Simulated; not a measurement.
A set of 12 reactions (substitution), with CCSD(T)/CBS values in kJ/mol:

```json
{"reaction": "`C=C(F)S[SiH3]` + HCl → `C=C(F)Cl` + `[SiH3]S`", "ΔE": "20.1"}
{"reaction": "`C=C(Cl)CC` + `O[SiH2][S][GeH3]` → `CO[SiH2][S][GeH3]` + `C=C(C)Cl`", "ΔE": "57.2"}
{"reaction": "`NCBF` + CH₃OH → `COCBF` + NH₃", "ΔE": "5.1"}
{"reaction": "`B[CH](F)[GeH3]` + HCl → `B[CH](Cl)[GeH3]` + H–F", "ΔE": "-43.2"}
{"reaction": "`[SnH3][C]1=[CH][AlH]1` + H₂Te → `[TeH][C]1=[CH][AlH]1` + `[SnH4]`", "ΔE": "2.0"}
{"reaction": "`OC1=CB1` + H–F → `FC1=CB1` + H₂O", "ΔE": "37.7"}
{"reaction": "`NC(S)C=O` + `[AsH3]` → `NC([AsH2])C=O` + H₂S", "ΔE": "-21.0"}
{"reaction": "`CC1=CC1` + `O[SiH](S)S` → `CS[SiH](O)S` + `C1=CC1`", "ΔE": "31.7"}
{"reaction": "`CCC(=O)CC` + `[OH][Al]([OH])[Br]` → `C[O][Al]([OH])[Br]` + `CCC(C)=O`", "ΔE": "62.7"}
{"reaction": "`FC(F)C(F)C(F)(F)F` + H–F → `FC(F)C(F)F` + `FC(F)F`", "ΔE": "20.4"}
{"reaction": "`C[S][AlH2]` + `CBCS` → `CBCSC` + `[AlH2][SH]`", "ΔE": "-1.2"}
{"reaction": "`CB(C)S` + `OC1=CC1` → `COC1=CC1` + `CBS`", "ΔE": "85.0"}
```

Calculated with an electronic-structure code (gas phase, PBE0-D4/def2-TZVP geometries, no zero-point term in ΔE). CBS: MP2 limit from def2 TZ/QZ plus the TZ coupled-cluster correction, frozen cores. This one scheme is used for every species. DFT in def2-TZVPP. B3LYP here is the variant with VWN-RPA as its local correlation; programs differ in this. def2 core potentials past Kr. For As, Br, Ge, Sn, Te outer-core shells are correlated without core-valence functions, which leaves a few kJ/mol of doubt a bond. Scalar relativity is left out up to krypton. Each species was taken in one conformer, which may not be the lowest. Close contacts that the SMILES don't draw, and that count in the energies: S···B 2.15 Å in `CBCS`.

Problem. Give the mean, mean absolute and largest difference (level minus CCSD(T)/CBS, kJ/mol) for: PBE-D4, r2SCAN-D4, ωB97X-V, ωB97M-V, B2PLYP, r2SCAN, PBE0, B3LYP, HF/def2-TZVPP, MP2/def2-TZVPP, CCSD/def2-TZVPP, CCSD(T)/def2-TZVPP, SCS-MP2/def2-QZVPP, HF/CBS(def2). (An estimate is asked.)

Solution. Computed: 
```json
{"level": "PBE-D4", "mean": "-0.2", "mean absolute": "6.1", "largest": "17.8"}
{"level": "r2SCAN-D4", "mean": "-0.6", "mean absolute": "5.5", "largest": "19.0"}
{"level": "ωB97X-V", "mean": "-1.9", "mean absolute": "5.5", "largest": "15.5"}
{"level": "ωB97M-V", "mean": "-0.4", "mean absolute": "3.7", "largest": "14.7"}
{"level": "B2PLYP", "mean": "-2.5", "mean absolute": "5.6", "largest": "-16.0"}
{"level": "r2SCAN", "mean": "-0.8", "mean absolute": "6.0", "largest": "20.0"}
{"level": "PBE0", "mean": "-0.1", "mean absolute": "5.9", "largest": "15.9"}
{"level": "B3LYP", "mean": "-3.7", "mean absolute": "9.2", "largest": "-23.9"}
{"level": "HF/def2-TZVPP", "mean": "-7.0", "mean absolute": "13.0", "largest": "-31.3"}
{"level": "MP2/def2-TZVPP", "mean": "0.5", "mean absolute": "3.2", "largest": "5.6"}
{"level": "CCSD/def2-TZVPP", "mean": "-1.1", "mean absolute": "3.6", "largest": "8.5"}
{"level": "CCSD(T)/def2-TZVPP", "mean": "-0.6", "mean absolute": "2.5", "largest": "7.1"}
{"level": "SCS-MP2/def2-QZVPP", "mean": "-1.5", "mean absolute": "1.8", "largest": "-5.5"}
{"level": "HF/CBS(def2)", "mean": "-7.2", "mean absolute": "13.2", "largest": "-31.4"}
```

The largest T1 diagnostic in the set is 0.014, for `[SnH3][C]1=[CH][AlH]1` (customary mark 0.02).

CCSD(T)/CBS is a level of theory with its own doubt, and the functionals carry their triple-zeta basis error, so these figures describe this set and don't rank the functionals.

Wall-clock times of runs on species here (2 to 16 atoms): PBE-D4/def2-TZVPP single point (45 runs), 0.2 to 5.5 s each on 2 to 4 threads, plus one NVIDIA H100 GPU for 3 of the runs; r2SCAN-D4/def2-TZVPP single point (45 runs), 0.45 to 9.5 s each on 2 to 4 threads, plus one NVIDIA H100 GPU for 3 of the runs; B97M-V/def2-TZVPP single point (36 runs), 0.45 to 17 s each on 2 to 4 threads, plus one NVIDIA H100 GPU for 2 of the runs; CCSD(T)/def2-QZVPP single point (11 runs), 0.75 s to 2.5 min each on 2 to 4 threads, plus one NVIDIA H100 GPU for one of the runs; MP2/def2-QZVPP single point (33 runs), 3.1 to 49 s each on 2 to 4 threads, plus one NVIDIA H100 GPU for 3 of the runs; PBE0-D4/def2-TZVP vibrational analysis (36 runs), 0.8 s to 3.9 min each on 2 to 4 threads, plus one NVIDIA H100 GPU for 2 of the runs. They ran on various AMD EPYC, Arm Neoverse and Intel Xeon processors (where recorded). Some hosts and some GPUs were shared, so the times are rough. The program was a development build.
